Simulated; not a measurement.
Values are calculated unless marked as measured or tabulated.
The thulium ion Tm+, 68 electrons, occupied as [Kr] 4d10 4f13 5s2 5p5 6s1 6p1 (not the ground configuration).

Code: a radial shooting solver on a logarithmic mesh with Libxc functionals. Model: scalar-relativistic Kohn-Sham, OLYP, spin-polarised, spherical densities, point nucleus; open shells are filled with parallel spins first (spin-orbit coupling, left out, can overturn this in heavy ions).

Energy parts (eV):
| part | energy |
|---|---|
| total | -369289.33 |
| kinetic | 401441.48 |
| electron-nucleus | -906844.92 |
| Hartree | 144003.55 |
| exchange-correlation | -7889.43 |

Orbitals (lengths in bohr, moments of r in powers of bohr; r(90%) holds 90 % of the orbital's charge):
orbital  occ.  eigenvalue (eV)      <r^2>  r(90%)      <r>   <1/r>
1s up       1        -59299.96  0.0005485  0.0363  0.02001   79.10
1s down     1        -59299.86  0.0005485  0.0363  0.02001   79.10
2s up       1        -10021.65   0.008513   0.131  0.08487   18.43
2s down     1        -10021.57   0.008513   0.131  0.08487   18.43
2p up       3        -8850.543   0.006944   0.123  0.07541   16.97
2p down     3        -8850.441   0.006944   0.123  0.07541   16.97
3s up       1        -2263.129    0.05578   0.324   0.2209   6.803
3s down     1        -2262.600    0.05577   0.324   0.2209   6.804
3p up       3        -1908.552    0.05623   0.329   0.2203   6.344
3p down     3        -1908.011    0.05621   0.329   0.2202   6.345
3d up       5        -1471.555    0.04681   0.311   0.1997   6.013
3d down     5        -1471.126    0.04679   0.310   0.1997   6.014
4s up       1        -456.7232     0.2799   0.715   0.4978   2.874
4s down     1        -455.6818     0.2798   0.715   0.4978   2.873
4p up       3        -340.2472     0.3180   0.769   0.5285   2.625
4p down     3        -339.2139     0.3179   0.769   0.5285   2.625
4d up       5        -185.7607     0.3798   0.860   0.5717   2.318
4d down     5        -184.6915     0.3793   0.860   0.5715   2.319
4f up       7         -17.0677     0.8129    1.35   0.7797   1.710
4f down     6         -15.8340     0.8148    1.35   0.7795   1.712
5s up       1         -67.3927      1.662    1.75    1.216   1.089
5s down     1         -65.8457      1.668    1.76    1.218   1.088
5p up       3         -40.1873      2.318    2.09    1.429  0.9120
5p down     2         -38.7479      2.345    2.11    1.436  0.9076
6s up       1         -11.8158      12.31    4.75    3.320  0.3760
6s down     0         -11.0290      12.26    4.75    3.312  0.3778
6p up       1          -7.4359      19.06    5.95    4.120  0.3018

The highest occupied level is 6p up at -7.436 eV. The configuration is held as typed, so some empty levels lie below it. Spin moment in Bohr magnetons: 4.

The run behind this took 0.37 s (wall time) on one thread (processor not recorded).
